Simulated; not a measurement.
Values are calculated unless marked as measured or tabulated.
Correlation energies from several functionals, in hartree. Species: Ga+ [Ar] 3d10 4s2; Li [He] 2s1; Ne9+ 1s1; Ra [Rn] 7s2; Ge4+ [Ar] 3d10. Level of theory: non-relativistic Kohn-Sham, LDA (Slater exchange, Perdew-Wang correlation), spin-polarised, spherical densities, point nucleus (a radial shooting solver on a logarithmic mesh with Libxc functionals). Every spin shell is full or empty, so the densities are truly spherical. Functionals are evaluated on that one density, not self-consistently.

functional      Ga+         Li        Ne9+       Ra     Ge4+
PW92        -2.7137   -0.15016   -0.049790  -9.1831  -2.6712
VWN5        -2.7264   -0.15083   -0.049711  -9.2191  -2.6841
PZ          -2.7098   -0.14953   -0.050212  -9.1943  -2.6674
Chachiyo    -2.6728   -0.14699   -0.049364  -9.0857  -2.6335
PBE         -1.4305  -0.050761  -0.0061538  -5.4260  -1.4077
PBEsol      -1.6408  -0.064210  -0.0087292  -6.0712  -1.6076
LYP         -1.4573  -0.053743           0  -4.7569  -1.4041
P86         -1.6273  -0.052176  -0.0048019  -6.1078  -1.5953
PW91        -1.5547  -0.056852  -0.0092182  -5.8186  -1.5319
AM05        -2.5000   -0.13110   -0.043434  -8.6624  -2.4673
OP (B88)    -1.4039  -0.061758           0  -4.6612  -1.3753
TPSS        -1.4346  -0.048941           0  -5.4243  -1.4106
revTPSS     -1.4577  -0.052013           0  -5.4724  -1.4290
SCAN        -1.4507  -0.045990           0  -5.4710  -1.4010
Tao-Mo      -1.3657  -0.034351           0  -5.3074  -1.3453

Cost: 5 timed runs behind this took 0.07 to 0.42 s of wall time each (median 0.22 s), on one thread (processor not recorded).
